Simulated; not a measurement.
`C[C](=O)[GaH2]` + H₂ → `[GaH3]` + `CC=O` at 500 K and 1 bar (hydrogenolysis of a Ga–C bond).

Program: an electronic-structure code. Geometries: PBE0-D4/def2-TZVP. ΔE: electronic, gas phase. CBS: MP2 limit from def2 TZ/QZ plus the TZ coupled-cluster correction, frozen cores. This one scheme is used for every species. For Ga outer-core shells are correlated without core-valence functions, which leaves a few kJ/mol of doubt a bond. Scalar relativity is left out up to krypton.

```json
{"species": "`C[C](=O)[GaH2]`", "CCSD(T)/CBS energy (Eh)": "-2078.18620", "H − E (kJ/mol)": "195.6", "S (J/(mol·K))": "391.5"}
{"species": "H₂", "CCSD(T)/CBS energy (Eh)": "-1.17544", "H − E (kJ/mol)": "41.0", "S (J/(mol·K))": "145.5"}
{"species": "`[GaH3]`", "CCSD(T)/CBS energy (Eh)": "-1925.70545", "H − E (kJ/mol)": "69.3", "S (J/(mol·K))": "243.1"}
{"species": "`CC=O`", "CCSD(T)/CBS energy (Eh)": "-153.66816", "H − E (kJ/mol)": "171.9", "S (J/(mol·K))": "295.9"}
```

H − E and S are ideal-gas, rigid-rotor, harmonic terms from PBE0-D4/def2-TZVP. For small species the MP2-based limit differs from directly extrapolated CCSD(T) by up to some mEh (0.8 for H₂); such offsets cancel only in part. 1 Eh = 2625.50 kJ/mol, R = 8.31446 J/(mol·K).

By hand: ΔE, ΔH, ΔS and ΔG.

ΔE = (-1925.70545) + (-153.66816) − (-2078.18620) − (-1.17544) = -0.01197 Eh = -31.4 kJ/mol. Δ(H − E) = 69.3 + 171.9 − 195.6 − 41.0 = 4.6, so ΔH = -26.8 kJ/mol. ΔS = 243.1 + 295.9 − 391.5 − 145.5 = 2.0 J/(mol·K). ΔG = -26.8 − 500 × (2.0)/1000 = -27.8 kJ/mol.

By hand: the equilibrium constant, and the temperature at which ΔG would vanish if ΔH and ΔS stayed fixed.

log₁₀ K = −ΔG/(RT ln 10) = 2.9. ΔH and −TΔS have one sign here, so there is no such temperature. One of them is within its doubt of zero, so this could turn.

The number of gas molecules stays the same, so ΔS is small and ΔH decides. A doubt of 5 kJ/mol in ΔE shifts log₁₀ K by 0.5 here. These are equilibria of isolated gas molecules and say nothing of rates. Largest T1 diagnostic: 0.017 (customary marks: 0.02 for closed shells, 0.045 for open ones).

Wall-clock times of runs on species here (2 to 9 atoms): PBE0-D4/def2-TZVP relaxation (4 runs), 0.15 s to 1.7 min each; PBE0-D4/def2-TZVP vibrational analysis (4 runs), 0.15 s to 2.6 min each. They ran on 2 to 4 threads of Arm Neoverse V1 or Arm Neoverse V2 (where recorded). Some hosts were shared, so the times are rough. The program was a development build.
